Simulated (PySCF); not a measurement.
**Relativistic effects on the NMR shieldings of (H2In-mu-NCS)2**

Geometry:
| atom | x (Å) | y (Å) | z (Å) |
| --- | --- | --- | --- |
| In1 | 0.542 | 0.944 | -1.365 |
| H2 | -0.684 | 2.032 | -1.848 |
| H3 | 2.129 | 0.500 | -1.818 |
| N4 | 0.551 | 1.002 | 0.906 |
| C5 | 0.989 | 1.829 | 1.675 |
| S6 | 1.555 | 2.903 | 2.676 |
| In7 | -0.517 | -0.957 | 1.366 |
| H8 | 0.710 | -2.043 | 1.850 |
| H9 | -2.102 | -0.506 | 1.817 |
| N10 | -0.523 | -1.014 | -0.906 |
| C11 | -0.975 | -1.846 | -1.660 |
| S12 | -1.559 | -2.928 | -2.643 |

Method: GIAO shieldings at PBE0/pcSseg-1 (x2c-TZVPall-2c with s functions decontracted on In), no solvent, finite nuclei, PBE0-D3(BJ)/def2-SVP geometry; PySCF 2.14.0.

Equivalent atoms are averaged.

Isotropic shieldings, SFX2C-1e:
| atoms | σ (ppm) |
| --- | --- |
| In1/In7 | 3080 |
| N4/N10 | 121.3 |
| C5/C11 | 15.3 |
| H2/H3/H8/H9 | 25.78 |

Task: Give the shieldings of the two-component calculation and the changes.

Result: 
```json
{"atoms": "In1/In7", "place against the nearest atom past Zn": "itself", "spin change": "+789", "σ, full (ppm)": "3869"}
{"atoms": "N4/N10", "place against the nearest atom past Zn": "bonded", "spin change": "+1.7", "σ, full (ppm)": "122.9"}
{"atoms": "C5/C11", "place against the nearest atom past Zn": "2 bonds away", "spin change": "+2.1", "σ, full (ppm)": "17.4"}
{"atoms": "H2/H3/H8/H9", "place against the nearest atom past Zn": "bonded", "spin change": "-2.86", "σ, full (ppm)": "22.92"}
```

Spin change: spin–orbit X2C less spin-free X2C; at a heavy nucleus it also holds the spin-dependent field terms, which shield all compounds of the element alike (a few ppm at F already). Among H and C the largest spin change is at H2/H3/H8/H9 (bonded): deshielded by 2.86 ppm, so its chemical shift rises against a spin-free estimate.

Task: How much does spin–orbit coupling lower the total energy, and what happens to the HOMO–LUMO gap?

Result: With screened-nuclear spin–orbit coupling the energy falls by 39.4 eV, nearly all of it in the cores of the heavy atoms; the gap goes from 5.73 to 5.72 eV.

Cost: of two timed runs behind this (inputs of 12 atoms), the shorter took 4 min of wall time and the longer 14 min, on one thread of Arm Neoverse V1. The hosts were shared with other jobs, which can slow a run.
